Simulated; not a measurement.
## Nudged elastic band run: C₂H₇GeNO

input.yaml

```yaml
crystal:
  periodic: [false, false, false]
  atoms:
    - { symbol: C, position_ang: [-1.710331, 0.177664, 0.172002] }
    - { symbol: "N", position_ang: [-0.319053, 0.300535, -0.187356] }
    - { symbol: C, position_ang: [0.350267, -0.767439, -0.967626] }
    - { symbol: Ge, position_ang: [1.290771, -0.114133, 0.59458] }
    - { symbol: O, position_ang: [2.484608, 1.203612, 0.644745] }
    - { symbol: H, position_ang: [-2.356031, 0.328109, -0.714209] }
    - { symbol: H, position_ang: [-1.978039, -0.811242, 0.60487] }
    - { symbol: H, position_ang: [-1.977576, 0.950387, 0.910473] }
    - { symbol: H, position_ang: [0.632386, -0.521583, -2.003117] }
    - { symbol: H, position_ang: [-0.081074, -1.782931, -0.886307] }
    - { symbol: H, position_ang: [1.427604, -0.88145, 1.907898] }
    - { symbol: H, position_ang: [2.313268, 1.863271, -0.041953] }
basis:
  gaussian: { orbitals: def2-SVP }
hamiltonian:
  xc: b3lyp
  dispersion: d4
neb:
  order_check: false
  images: 7
  f_tol: 0.05
  max_iterations: 56
  final_atoms:
    - { symbol: C, position_ang: [-1.84658805, 0.16278736, 0.11854424] }
    - { symbol: "N", position_ang: [-0.66536345, -0.63536716, 0.26597034] }
    - { symbol: C, position_ang: [0.2858956, -0.94841653, -0.75790356] }
    - { symbol: Ge, position_ang: [0.82590195, -1.02497808, 1.23177773] }
    - { symbol: O, position_ang: [2.06299161, 1.14508791, 0.70555842] }
    - { symbol: H, position_ang: [-1.62826566, 1.14480352, -0.35099812] }
    - { symbol: H, position_ang: [-2.5991237, -0.34251986, -0.51823021] }
    - { symbol: H, position_ang: [-2.30434864, 0.35169098, 1.10326708] }
    - { symbol: H, position_ang: [0.63482934, -0.10333253, -1.38834463] }
    - { symbol: H, position_ang: [0.10940554, -1.85639821, -1.35945965] }
    - { symbol: H, position_ang: [2.90087971, 1.12985086, 1.1905827] }
    - { symbol: H, position_ang: [2.30058575, 0.92159175, -0.20676433] }
  initial_path:
    images:
      - { positions_ang: [[-1.710331, 0.177664, 0.172002], [-0.319053, 0.300535, -0.187356], [0.350267, -0.767439, -0.967626], [1.290771, -0.114133, 0.59458], [2.484608, 1.203612, 0.644745], [-2.356031, 0.328109, -0.714209], [-1.978039, -0.811242, 0.60487], [-1.977576, 0.950387, 0.910473], [0.632386, -0.521583, -2.003117], [-0.081074, -1.782931, -0.886307], [1.427604, -0.88145, 1.907898], [2.313268, 1.863271, -0.041953]] }
      - { positions_ang: [[-1.71001067, 0.12165925, 0.17992117], [-0.35775783, 0.34666834, -0.22376495], [0.31443061, -0.7078024, -0.9859217], [1.22944009, -0.14650606, 0.62761775], [2.43933527, 1.13769218, 0.67431792], [-2.39447017, 0.2553367, -0.69028333], [-1.90374458, -0.8657197, 0.60795905], [-1.99706372, 0.88827529, 0.93132138], [0.69103504, -0.41944814, -1.95282194], [-0.1347317, -1.71250289, -0.94983548], [1.44254816, -0.53119865, 1.84107241], [2.4577895, 1.57834609, -0.02558227]] }
      - { positions_ang: [[-1.70969034, 0.06565449, 0.18784035], [-0.39646266, 0.39280169, -0.26017391], [0.27859422, -0.6481658, -1.00421741], [1.16810917, -0.17887913, 0.6606555], [2.39406254, 1.07177236, 0.70389084], [-2.43290935, 0.18256439, -0.66635766], [-1.82945016, -0.9201974, 0.6110481], [-2.01655145, 0.82616359, 0.95216976], [0.74968408, -0.31731328, -1.90252689], [-0.1883894, -1.64207478, -1.01336396], [1.45749232, -0.18094731, 1.77424682], [2.60231101, 1.29342118, -0.00921154]] }
      - { positions_ang: [[-1.70937002, 0.00964974, 0.19575952], [-0.43516748, 0.43893503, -0.29658286], [0.24275783, -0.5885292, -1.02251311], [1.10677826, -0.21125219, 0.69369325], [2.34878981, 1.00585253, 0.73346376], [-2.47134852, 0.10979209, -0.64243199], [-1.75515573, -0.9746751, 0.61413716], [-2.03603917, 0.76405188, 0.97301814], [0.80833312, -0.21517842, -1.85223183], [-0.2420471, -1.57164667, -1.07689245], [1.47243648, 0.16930404, 1.70742123], [2.74683251, 1.00849627, 0.00715919]] }
      - { positions_ang: [[-1.70904969, -0.04635502, 0.20367869], [-0.47387231, 0.48506837, -0.33299182], [0.20692144, -0.5288926, -1.04080881], [1.04544734, -0.24362526, 0.726731], [2.30351708, 0.93993271, 0.76303668], [-2.50978769, 0.03701979, -0.61850633], [-1.68086131, -1.0291528, 0.61722621], [-2.05552689, 0.70194017, 0.99386652], [0.86698217, -0.11304356, -1.80193677], [-0.2957048, -1.50121856, -1.14042093], [1.48738064, 0.51955539, 1.64059564], [2.89135402, 0.72357136, 0.02352992]] }
      - { positions_ang: [[-1.74343428, 0.00593058, 0.18239508], [-0.52174509, 0.20495949, -0.18325128], [0.22666498, -0.63377359, -0.9700825], [0.990561, -0.43896346, 0.85299268], [2.24338571, 0.99122151, 0.74866711], [-2.28940718, 0.31396572, -0.55162927], [-1.91042691, -0.85749456, 0.3333621], [-2.11773233, 0.61437788, 1.02121666], [0.80894396, -0.11061581, -1.69853874], [-0.19442721, -1.59001347, -1.19518061], [1.84075541, 0.67212925, 1.5280924], [2.74366195, 0.77307646, -0.03404364]] }
      - { positions_ang: [[-1.77781887, 0.05821617, 0.16111147], [-0.56961788, -0.07514939, -0.03351074], [0.24640852, -0.73865457, -0.89935619], [0.93567465, -0.63430167, 0.97925436], [2.18325435, 1.04251031, 0.73429755], [-2.06902668, 0.59091166, -0.48475222], [-2.13999251, -0.68583633, 0.049498], [-2.17993777, 0.52681558, 1.0485668], [0.75090575, -0.10818805, -1.5951407], [-0.09314963, -1.67880839, -1.24994029], [2.19413017, 0.82470312, 1.41558917], [2.59596988, 0.82258156, -0.09161721]] }
      - { positions_ang: [[-1.81220346, 0.11050177, 0.13982785], [-0.61749066, -0.35525828, 0.1162298], [0.26615206, -0.84353555, -0.82862987], [0.8807883, -0.82963987, 1.10551605], [2.12312298, 1.09379911, 0.71992798], [-1.84864617, 0.86785759, -0.41787517], [-2.3695581, -0.5141781, -0.23436611], [-2.2421432, 0.43925328, 1.07591694], [0.69286755, -0.10576029, -1.49174267], [0.00812796, -1.7676033, -1.30469997], [2.54750494, 0.97727699, 1.30308593], [2.44827782, 0.87208665, -0.14919077]] }
      - { positions_ang: [[-1.84658805, 0.16278736, 0.11854424], [-0.66536345, -0.63536716, 0.26597034], [0.2858956, -0.94841653, -0.75790356], [0.82590195, -1.02497808, 1.23177773], [2.06299161, 1.14508791, 0.70555842], [-1.62826566, 1.14480352, -0.35099812], [-2.5991237, -0.34251986, -0.51823021], [-2.30434864, 0.35169098, 1.10326708], [0.63482934, -0.10333253, -1.38834463], [0.10940554, -1.85639821, -1.35945965], [2.90087971, 1.12985086, 1.1905827], [2.30058575, 0.92159175, -0.20676433]] }
```

Run as:

```bash
$ dft run input.yaml --threads 2 --pin off --max-ram 3072MiB --backend cpu --events-out ev --progress --plain --runs-dir out
```

Output, in part (warnings, iteration lines):

```
NEB end point (image 0): max|allowed force component| = 1.607e-2 eV/Å (the criterion of neb.relax_end_points is 1.000e-2)
NEB end point (image 8): max|allowed force component| = 9.890e-3 eV/Å (the criterion of neb.relax_end_points is 1.000e-2)
NEB iter   1: max|band force component| = 3.213e1 eV/Å  barrier→ = 9.4390 eV  barrier← = 9.5260 eV  Δτ_max = 0.1998 Å  (253 SCF iters)
NEB iter   2: max|band force component| = 6.260e0 eV/Å  barrier→ = 3.1960 eV  barrier← = 3.2830 eV  Δτ_max = 0.2000 Å  (221 SCF iters)
NEB iter   3: max|band force component| = 2.674e0 eV/Å  barrier→ = 2.6027 eV  barrier← = 2.6897 eV  Δτ_max = 0.2000 Å  (213 SCF iters)
NEB iter   4: max|band force component| = 8.297e-1 eV/Å  barrier→ = 2.3041 eV  barrier← = 2.3912 eV  Δτ_max = 0.1996 Å  (220 SCF iters)
NEB iter   5: max|band force component| = 7.997e-1 eV/Å  barrier→ = 2.0746 eV  barrier← = 2.1616 eV  Δτ_max = 0.1008 Å  (216 SCF iters)
NEB iter   6: max|band force component| = 2.001e0 eV/Å  barrier→ = 1.8864 eV  barrier← = 1.9734 eV  Δτ_max = 0.0501 Å  (211 SCF iters)
NEB iter   7: max|band force component| = 9.656e-1 eV/Å  barrier→ = 1.7669 eV  barrier← = 1.8540 eV  Δτ_max = 0.1018 Å  (203 SCF iters)
NEB iter   8: max|band force component| = 5.563e-1 eV/Å  barrier→ = 1.4295 eV  barrier← = 1.5165 eV  Δτ_max = 0.1005 Å  (209 SCF iters)
NEB iter   9: max|band force component| = 5.556e-1 eV/Å  barrier→ = 1.2197 eV  barrier← = 1.3067 eV  Δτ_max = 0.0501 Å  (206 SCF iters)
NEB iter  10: max|band force component| = 1.722e0 eV/Å  barrier→ = 1.1148 eV  barrier← = 1.2019 eV  CI = image 4  Δτ_max = 0.0501 Å  (198 SCF iters)
NEB iter  11: max|band force component| = 1.879e0 eV/Å  barrier→ = 1.1963 eV  barrier← = 1.2833 eV  CI = image 4  Δτ_max = 0.1003 Å  (202 SCF iters)
NEB iter  12: max|band force component| = 1.879e0 eV/Å  barrier→ = 1.2509 eV  barrier← = 1.3380 eV  CI = image 4  Δτ_max = 0.1984 Å  (205 SCF iters)
NEB iter  13: max|band force component| = 1.889e0 eV/Å  barrier→ = 1.2909 eV  barrier← = 1.3779 eV  CI = image 4  Δτ_max = 0.1990 Å  (212 SCF iters)
NEB iter  14: max|band force component| = 1.725e0 eV/Å  barrier→ = 1.2677 eV  barrier← = 1.3548 eV  CI = image 4  Δτ_max = 0.2000 Å  (208 SCF iters)
NEB iter  15: max|band force component| = 1.952e0 eV/Å  barrier→ = 1.4629 eV  barrier← = 1.5499 eV  CI = image 4  Δτ_max = 0.2000 Å  (217 SCF iters)
NEB iter  16: max|band force component| = 1.853e0 eV/Å  barrier→ = 1.4175 eV  barrier← = 1.5045 eV  CI = image 4  Δτ_max = 0.2000 Å  (211 SCF iters)
NEB iter  17: max|band force component| = 2.493e0 eV/Å  barrier→ = 1.3632 eV  barrier← = 1.4502 eV  CI = image 4  Δτ_max = 0.2000 Å  (210 SCF iters)
NEB iter  18: max|band force component| = 3.408e0 eV/Å  barrier→ = 0.7062 eV  barrier← = 0.7932 eV  CI = image 4  Δτ_max = 0.2000 Å  (202 SCF iters)
NEB iter  19: max|band force component| = 2.666e0 eV/Å  barrier→ = 0.2466 eV  barrier← = 0.3336 eV  CI = image 4  Δτ_max = 0.1318 Å  (207 SCF iters)
NEB iter  20: max|band force component| = 1.793e0 eV/Å  barrier→ = 0.1785 eV  barrier← = 0.2655 eV  CI = image 1  Δτ_max = 0.1956 Å  (203 SCF iters)
NEB iter  21: max|band force component| = 2.079e0 eV/Å  barrier→ = 0.1708 eV  barrier← = 0.2578 eV  CI = image 1  Δτ_max = 0.1004 Å  (207 SCF iters)
NEB iter  22: max|band force component| = 1.687e0 eV/Å  barrier→ = 0.1551 eV  barrier← = 0.2421 eV  CI = image 1  Δτ_max = 0.2000 Å  (207 SCF iters)
NEB iter  23: max|band force component| = 1.673e0 eV/Å  barrier→ = 0.1312 eV  barrier← = 0.2182 eV  CI = image 1  Δτ_max = 0.2000 Å  (206 SCF iters)
NEB iter  24: max|band force component| = 2.421e0 eV/Å  barrier→ = 0.2038 eV  barrier← = 0.2908 eV  CI = image 3  Δτ_max = 0.1017 Å  (224 SCF iters)
NEB iter  25: max|band force component| = 1.088e0 eV/Å  barrier→ = 0.1485 eV  barrier← = 0.2355 eV  CI = image 1  Δτ_max = 0.2000 Å  (202 SCF iters)
NEB iter  26: max|band force component| = 1.026e0 eV/Å  barrier→ = 0.1271 eV  barrier← = 0.2142 eV  CI = image 1  Δτ_max = 0.2000 Å  (219 SCF iters)
NEB iter  27: max|band force component| = 7.628e-1 eV/Å  barrier→ = 0.1226 eV  barrier← = 0.2096 eV  CI = image 1  Δτ_max = 0.1989 Å  (213 SCF iters)
NEB iter  28: max|band force component| = 6.534e-1 eV/Å  barrier→ = 0.1211 eV  barrier← = 0.2082 eV  CI = image 1  Δτ_max = 0.1016 Å  (214 SCF iters)
NEB iter  29: max|band force component| = 6.782e-1 eV/Å  barrier→ = 0.1169 eV  barrier← = 0.2040 eV  CI = image 1  Δτ_max = 0.1014 Å  (203 SCF iters)
NEB iter  30: max|band force component| = 9.024e-1 eV/Å  barrier→ = 0.1216 eV  barrier← = 0.2086 eV  CI = image 1  Δτ_max = 0.0502 Å  (209 SCF iters)
NEB iter  31: max|band force component| = 1.127e0 eV/Å  barrier→ = 0.1305 eV  barrier← = 0.2176 eV  CI = image 1  Δτ_max = 0.0503 Å  (198 SCF iters)
NEB iter  32: max|band force component| = 1.155e0 eV/Å  barrier→ = 0.1468 eV  barrier← = 0.2338 eV  CI = image 1  Δτ_max = 0.0501 Å  (198 SCF iters)
NEB iter  33: max|band force component| = 2.898e0 eV/Å  barrier→ = 0.1989 eV  barrier← = 0.2860 eV  CI = image 5  Δτ_max = 0.1008 Å  (198 SCF iters)
NEB iter  34: max|band force component| = 1.399e0 eV/Å  barrier→ = 0.2668 eV  barrier← = 0.3538 eV  CI = image 1  Δτ_max = 0.2000 Å  (202 SCF iters)
NEB iter  35: max|band force component| = 3.401e0 eV/Å  barrier→ = 0.2892 eV  barrier← = 0.3763 eV  CI = image 5  Δτ_max = 0.1012 Å  (215 SCF iters)
NEB iter  36: max|band force component| = 3.084e0 eV/Å  barrier→ = 0.3402 eV  barrier← = 0.4273 eV  CI = image 1  Δτ_max = 0.2000 Å  (200 SCF iters)
NEB iter  37: max|band force component| = 4.050e0 eV/Å  barrier→ = 0.2186 eV  barrier← = 0.3057 eV  CI = image 1  Δτ_max = 0.2000 Å  (201 SCF iters)
NEB iter  38: max|band force component| = 3.456e0 eV/Å  barrier→ = 0.2642 eV  barrier← = 0.3512 eV  CI = image 1  Δτ_max = 0.2000 Å  (212 SCF iters)
NEB iter  39: max|band force component| = 3.682e0 eV/Å  barrier→ = 0.4471 eV  barrier← = 0.5341 eV  CI = image 1  Δτ_max = 0.0991 Å  (210 SCF iters)
NEB iter  40: max|band force component| = 3.747e0 eV/Å  barrier→ = 0.4905 eV  barrier← = 0.5775 eV  CI = image 1  Δτ_max = 0.2000 Å  (207 SCF iters)
NEB iter  41: max|band force component| = 2.426e0 eV/Å  barrier→ = 0.7071 eV  barrier← = 0.7941 eV  CI = image 1  Δτ_max = 0.1993 Å  (215 SCF iters)
NEB iter  42: max|band force component| = 1.984e0 eV/Å  barrier→ = 0.6515 eV  barrier← = 0.7385 eV  CI = image 1  Δτ_max = 0.2000 Å  (205 SCF iters)
NEB iter  43: max|band force component| = 2.466e0 eV/Å  barrier→ = 0.7086 eV  barrier← = 0.7956 eV  CI = image 1  Δτ_max = 0.1979 Å  (214 SCF iters)
NEB iter  44: max|band force component| = 2.936e0 eV/Å  barrier→ = 1.0959 eV  barrier← = 1.1830 eV  CI = image 1  Δτ_max = 0.1971 Å  (213 SCF iters)
NEB iter  45: max|band force component| = 2.517e0 eV/Å  barrier→ = 0.9363 eV  barrier← = 1.0234 eV  CI = image 1  Δτ_max = 0.1988 Å  (207 SCF iters)
NEB iter  46: max|band force component| = 2.141e0 eV/Å  barrier→ = 0.7589 eV  barrier← = 0.8459 eV  CI = image 1  Δτ_max = 0.2000 Å  (208 SCF iters)
NEB iter  47: max|band force component| = 3.040e0 eV/Å  barrier→ = 1.1567 eV  barrier← = 1.2437 eV  CI = image 1  Δτ_max = 0.2000 Å  (214 SCF iters)
NEB iter  48: max|band force component| = 2.200e0 eV/Å  barrier→ = 1.7061 eV  barrier← = 1.7931 eV  CI = image 4  Δτ_max = 0.2000 Å  (215 SCF iters)
NEB iter  49: max|band force component| = 1.408e0 eV/Å  barrier→ = 1.5061 eV  barrier← = 1.5931 eV  CI = image 4  Δτ_max = 0.2000 Å  (212 SCF iters)
NEB iter  50: max|band force component| = 1.163e0 eV/Å  barrier→ = 1.0677 eV  barrier← = 1.1548 eV  CI = image 4  Δτ_max = 0.2000 Å  (209 SCF iters)
NEB iter  51: max|band force component| = 6.547e-1 eV/Å  barrier→ = 0.7852 eV  barrier← = 0.8723 eV  CI = image 4  Δτ_max = 0.2000 Å  (210 SCF iters)
NEB iter  52: max|band force component| = 5.178e-1 eV/Å  barrier→ = 0.6018 eV  barrier← = 0.6889 eV  CI = image 4  Δτ_max = 0.1991 Å  (203 SCF iters)
NEB iter  53: max|band force component| = 5.203e-1 eV/Å  barrier→ = 0.5469 eV  barrier← = 0.6340 eV  CI = image 4  Δτ_max = 0.2000 Å  (205 SCF iters)
NEB iter  54: max|band force component| = 6.058e-1 eV/Å  barrier→ = 0.5171 eV  barrier← = 0.6041 eV  CI = image 4  Δτ_max = 0.0999 Å  (206 SCF iters)
NEB iter  55: max|band force component| = 3.599e-1 eV/Å  barrier→ = 0.5067 eV  barrier← = 0.5938 eV  CI = image 4  Δτ_max = 0.0501 Å  (205 SCF iters)
NEB iter  56: max|band force component| = 2.626e-1 eV/Å  barrier→ = 0.4985 eV  barrier← = 0.5856 eV  CI = image 4  Δτ_max = 0.0501 Å  (199 SCF iters)
Error: NEB band did not converge after 56 iterations: max|band force component| = 2.63e-1 eV/Å (threshold 5.0e-2); raise `neb.max_iterations` in a new run, which can start from the last band evaluated (`neb.initial_path`, with `crystal.atoms` and `neb.final_atoms` set to its first and last images), …
```

It did not converge within its limit. The band didn't meet its force threshold, so its energies are provisional: the largest band force was still 0.26 eV/Å, and over the last iterations the top moved between 0.50 and 0.52 eV. Neighbouring images lie up to 3.2 Å apart, so the band is torn or far too coarse. Inner images lie below an end point, which means an intermediate or an end that isn't the lowest structure nearby. The orbitals stay closed-shell, which can raise the energy where a bond breaks towards radicals; this wasn't checked here.

Final band (atoms are numbered from 1 in the order of the input):

```json
{"image": "0", "path coordinate (Å)": "0.00", "energy (kcal/mol)": "0.0", "Ge4–O5 (Å)": "1.78", "Ge4–H11 (Å)": "1.53", "O5–H11 (Å)": "2.66"}
{"image": "1", "path coordinate (Å)": "3.16", "energy (kcal/mol)": "5.5", "Ge4–O5 (Å)": "1.79", "Ge4–H11 (Å)": "1.53", "O5–H11 (Å)": "2.78"}
{"image": "2", "path coordinate (Å)": "6.38", "energy (kcal/mol)": "-20.7", "Ge4–O5 (Å)": "1.84", "Ge4–H11 (Å)": "1.61", "O5–H11 (Å)": "2.54"}
{"image": "3", "path coordinate (Å)": "9.59", "energy (kcal/mol)": "-17.4", "Ge4–O5 (Å)": "1.84", "Ge4–H11 (Å)": "1.63", "O5–H11 (Å)": "2.60"}
{"image": "4", "path coordinate (Å)": "12.81", "energy (kcal/mol)": "11.5", "Ge4–O5 (Å)": "1.81", "Ge4–H11 (Å)": "1.69", "O5–H11 (Å)": "2.72"}
{"image": "5", "path coordinate (Å)": "14.52", "energy (kcal/mol)": "-28.5", "Ge4–O5 (Å)": "1.84", "Ge4–H11 (Å)": "2.61", "O5–H11 (Å)": "2.55"}
{"image": "6", "path coordinate (Å)": "16.24", "energy (kcal/mol)": "-3.8", "Ge4–O5 (Å)": "2.37", "Ge4–H11 (Å)": "2.46", "O5–H11 (Å)": "0.98"}
{"image": "7", "path coordinate (Å)": "17.96", "energy (kcal/mol)": "-1.4", "Ge4–O5 (Å)": "2.57", "Ge4–H11 (Å)": "2.96", "O5–H11 (Å)": "0.97"}
{"image": "8", "path coordinate (Å)": "19.68", "energy (kcal/mol)": "-2.0", "Ge4–O5 (Å)": "2.55", "Ge4–H11 (Å)": "2.99", "O5–H11 (Å)": "0.97"}
```

The run took 21 min on 2 threads of Arm Neoverse V2, on a shared host, peak memory 0.41 GiB.
